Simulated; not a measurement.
Two isomers of C6H14S: A = `CC(C)C(C)(C)S`, B = `CCCSCCC`.

Isolated molecules relaxed with PBE0-D4/def2-TZVP; ΔE leaves out vibrations. CBS: MP2 limit from def2 TZ/QZ plus the TZ coupled-cluster correction, frozen cores. DFT in def2-TZVPP. B3LYP here is the variant with VWN-RPA as its local correlation; programs differ in this. One conformer a species, not always the lowest.

**Question.** Which is lower in electronic energy at CCSD(T)/CBS, and by how much? (Estimate.)

**Answer.** Computed: A, by 15.4 kJ/mol.

**Question.** Give E(B) − E(A) in kJ/mol with CCSD(T)/def2-TZVPP, B3LYP-D4, CCSD(T)/def2-SVP, BLYP-D4, CCSD/def2-TZVPP, MP2/def2-TZVPP, r2SCAN-D4. (Best estimate.)

**Answer.** Computed: CCSD(T)/def2-TZVPP 18.6, B3LYP-D4 5.9, CCSD(T)/def2-SVP 30.4, BLYP-D4 6.5, CCSD/def2-TZVPP 13.7, MP2/def2-TZVPP 23.8, r2SCAN-D4 9.6. None reverses the order clearly.

Largest T1 diagnostic: 0.009.

In def2-TZVPP, CCSD(T) changes the Hartree–Fock value by +35.8 kJ/mol (the triples alone add +4.9 kJ/mol) and MP2 changes it by +41.1 kJ/mol. At CCSD(T), def2-SVP lies +15.1 kJ/mol from the extrapolated value and def2-TZVPP +3.2 kJ/mol.

Wall times of runs on species here (21 atoms): PBE0-D4/def2-TZVPP single point (2 runs), 2 to 2.9 s each; CCSD(T)/def2-TZVPP single point (2 runs), 16 to 21 s each. They ran on one NVIDIA H100 GPU, with 2 threads of AMD EPYC 7R13. The hosts and some GPUs were shared with other jobs. The program was a development build.
